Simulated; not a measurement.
All-electron atom: the neon ion Ne5+ in [He] 2s2 3d1 (not the ground configuration). All-electron calculation, non-relativistic Kohn-Sham, BP86, spin-unpolarised, spherical densities, point nucleus. Program: a radial shooting solver on a logarithmic mesh with Libxc functionals.

Normalised radial functions P(r) = r R(r), r in bohr:

```
   r/bohr * 1s, o 2p, + 3s (the largest magnitude, 2.27, reaches the edge; | marks zero, & curves that meet)
  0.00561                             o+  *
 0.007019                             o+   *
 0.008781                             o+    *
  0.01099                             o+     *
  0.01374                             o+       *
   0.0172                             o+         *
  0.02151                             o +          *
  0.02691                             o +            *
  0.03367                             o +              *
  0.04212                             |o +                *
   0.0527                             |o +                   *
  0.06593                             | o+                     *
  0.08249                             | o+                      *
   0.1032                             |  &                       *
   0.1291                             |  + o                    *
   0.1615                             | +   o                 *
   0.2021                             +       o           *
   0.2528                           + |         o     *
   0.3163                         +   |          *o
   0.3957                        +    |     *       o
    0.495                       +     |  *          o
   0.6193                        +    |*            o
   0.7748                           + *           o
   0.9694                             * +      o
    1.213                             *    o +
    1.517                             *  o      +
    1.898                             *o        +
    2.375                             &      +
    2.971                             &   +
    3.717                             & +
     4.65                             &
    5.818                             &
```

1s: eigenvalue -1022.3 eV, 0 radial nodes, <r> = 0.157 bohr, 90 % of the charge inside 0.281 bohr. 2p (empty): eigenvalue -155.64 eV, 0 radial nodes, <r> = 0.642 bohr, 90 % of the charge inside 1.04 bohr. 3s (empty): eigenvalue -61.557 eV, 2 radial nodes at r = 0.206, 0.863 bohr, <r> = 1.82 bohr, 90 % of the charge inside 2.64 bohr.

The run behind this needed 0.04 s of wall time on one thread (processor not recorded).
